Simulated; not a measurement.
The numbers below are computed, except where a source is named.
Sb4+, configuration [Kr] 4d10 5s1 (the NIST ground configuration). Code: a radial shooting solver on a logarithmic mesh with Libxc functionals. Model: scalar-relativistic Kohn-Sham, XLYP, spin-polarised, spherical densities, point nucleus; open shells are filled with parallel spins first (spin-orbit coupling, left out, can overturn this in heavy ions).

Unscreened Slater integrals over Kohn-Sham orbitals (eV). They are taken over the spin-up orbitals. Empty in this configuration: 5p.

F0(5s,5s): 12.534
F0(5s,4d): 15.125
G2(5s,4d): 2.1404
F0(5s,4p): 15.510
G1(5s,4p): 1.1648
F0(5s,4s): 15.648
G0(5s,4s): 0.79387
F0(5s,5p): 11.650
G1(5s,5p): 7.8415
F0(4d,4d): 24.231
F2(4d,4d): 12.226
F4(4d,4d): 8.0791
F0(4d,4p): 26.213
F2(4d,4p): 13.236
G1(4d,4p): 16.821
G3(4d,4p): 10.378
F0(4d,4s): 26.980
G2(4d,4s): 12.711
F0(4d,5p): 13.509
F2(4d,5p): 4.0890
G1(4d,5p): 1.4164
G3(4d,5p): 1.3017
F0(4p,4p): 28.767
F2(4p,4p): 15.093
F0(4p,4s): 29.787
G1(4p,4s): 20.253
F0(4p,5p): 13.798
F2(4p,5p): 3.4594
G0(4p,5p): 0.71120
G2(4p,5p): 0.91649
F0(4s,4s): 30.942
F0(4s,5p): 13.906
G1(4s,5p): 0.96493
F0(5p,5p): 10.971
F2(5p,5p): 6.0082

The calculation behind this took 0.24 s (wall time) on one thread (processor not recorded).
